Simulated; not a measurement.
Several starts with the same atoms were relaxed. H7NSi3, drawn as N1[SiH2][SiH2][SiH2]1. Multiplicity 1 throughout.

Start A:

```xyz
11

N      0.0239     0.2690     1.4842
Si    -0.1825     1.3075     0.0476
Si    -0.6164    -0.5159    -1.1432
Si     0.8857    -0.9107     0.4285
H     -0.8955    -0.1002     1.7891
H     -1.3182     2.2050     0.0677
H      1.1064     1.9070    -0.3551
H     -0.1515    -0.4699    -2.5131
H     -1.9330    -1.0458    -0.8933
H      2.1962    -0.3813     0.1050
H      0.8850    -2.2647     0.9825
```
Charge 0, spin multiplicity 1.

Method: PBE0/def2-TZVP, restricted as run.

|  | start | first stationary point | final structure | point group | ΔE (kcal/mol) |
|---|---|---|---|---|---|
| A | unrefined distance-geometry conformer 3 | minimum | same bonds | C2v | 0.0 |
| B | flat 2D drawing taken as the geometry | saddle of order 4 (C2v; mode on H) | same bonds | C2v | 0.0 |
| C | force-field geometry of the drawing | minimum | same bonds | C2v | 0.0 |
| D | flat 2D drawing with 0.05 A of noise | minimum | same bonds | C2v | 0.0 |
| E | unrefined distance-geometry conformer 4 | minimum | same bonds | C2v | 0.0 |
| F | unrefined distance-geometry conformer 2 | minimum | same bonds | C2v | 0.0 |
| G | unrefined distance-geometry conformer 1 | minimum | same bonds | C2v | 0.0 |

A symmetric start tends to keep its symmetry and may stop on a saddle point; such points were followed down their imaginary modes. ΔE is the electronic energy of the final structure above the lowest one found. Bonds are judged by distance (1.2 times the sum of covalent radii, 1.32 for bridging hydrogen, 1.5 where pieces are held stiffly; atoms across a flat four-ring of two O, N, S or halogen bridges, and doubly bridged s-block atoms, are not joined). These are local relaxations, not a global search. Ring puckers were sampled by these starts alone.
